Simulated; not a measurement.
The numbers below are computed, except where a source is named.
Fractional charge and spin in the 6s shell of neptunium: the spin-up occupation runs from 0 to 1 and the spin-down occupation from 0 to 1; the fullest corner is Np3+, [Xe] 4f14 5d10 5f(up 2, down 2) 6p6 6s(up 1, down 1). Code: a radial shooting solver on a logarithmic mesh with Libxc functionals. Model: scalar-relativistic Kohn-Sham, PBE, spin-polarised, spherical densities, point nucleus. Energy (eV) minus the two flat planes that join the four corners (they meet along the diagonal where the two added fractions sum to one electron); zero is where a piecewise linear energy would lie.

\begin{tabular}{lrrrrr}
down \ up & 0 & 0.25 & 0.5 & 0.75 & 1 \\ \hline
0 & 0.000 & -1.307 & -1.737 & -1.299 & 0.000 \\
0.25 & -1.307 & -1.682 & -1.190 & 0.161 & -1.247 \\
0.5 & -1.737 & -1.190 & 0.214 & -1.142 & -1.657 \\
0.75 & -1.299 & 0.161 & -1.142 & -1.605 & -1.238 \\
1 & 0.000 & -1.247 & -1.657 & -1.238 & 0.000 \\
\end{tabular}

Corners above the fullest one (they belong to Np4+ and the next ion): (up 1, down 0) 79.476 eV, (up 0, down 1) 79.476 eV, (up 0, down 0) 173.39 eV. With half an added electron in each spin the energy lies 0.214 eV from the planes, and with half an added electron in spin up alone -1.737 eV. The planes are only a guide here: the flat-plane condition holds for ground states with one frontier orbital, while this shell lies below other occupied shells, so the corners above the fullest one are inner-hole states and not the ground states of those ions.

Run times: 15 timed runs behind this took 0.28 to 0.3 s of wall time each (median 0.29 s), on one thread (processor not recorded).
